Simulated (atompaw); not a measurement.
# Nd: PAW (atompaw) pseudisation with PBEsol, scalar-relativistic reference atom.

```json
{
  "Element": "Nd (Z = 60)",
  "Generator": "atompaw 4.2.0.5",
  "Type": "PAW",
  "Functional": "PBEsol",
  "Relativity": "scalar-relativistic",
  "Frozen core": "[Kr] 4d10",
  "Valence charge": "14",
  "Reference configuration": "4f4 5s2 5p6 5d0 6s2 6p0",
  "Partial waves": "5s (bound); 6s (bound); 5p (bound); 6p (bound, empty); 5d (bound, empty); 5d channel at 3.6 Ry; 4f (bound); 4f channel at 1.75 Ry",
  "Local potential": "bessel scheme, radius 2.00 bohr",
  "Core correction": "smooth core density matched at 1.90 bohr",
  "Augmentation charge": "besselshape compensation charge, radius 2.65 bohr; PAW radius 3.00 bohr; waves and projectors: bloechl"
}
```

What the tests gave:

| Property | Result |
| --- | --- |
| Cutoffs needed | 25 Ry and 35 Ry (the cutoffs (Ry, on a coarse ladder) from which the occupation-weighted sum of valence levels, in a spherical-Bessel basis at the reference potential, stays within 10 and 1 mRy of its value at 400 Ry) |
| Ghost test | no extra level below or beside the all-electron valence levels (s, p, d, f tested) (spherical-Bessel basis up to 400 Ry, 20 bohr box) |
| Lowest eigenvalue of the overlap operator | 0.46 (s channel) |
| Overlap eigenvalues printed by atompaw (projector basis) | 0.323, 0.541, 0.877, 1.9, 3.17, 4.07, 10.3, 52.6 |
| Share of each valence orbital outside the PAW sphere | 5s 1 %, 6s 84 %, 5p 4 %, 6p 95 %, 5d 49 %, 4f 3 % |

Generation and tests took about 11 s on one core of a shared server CPU.
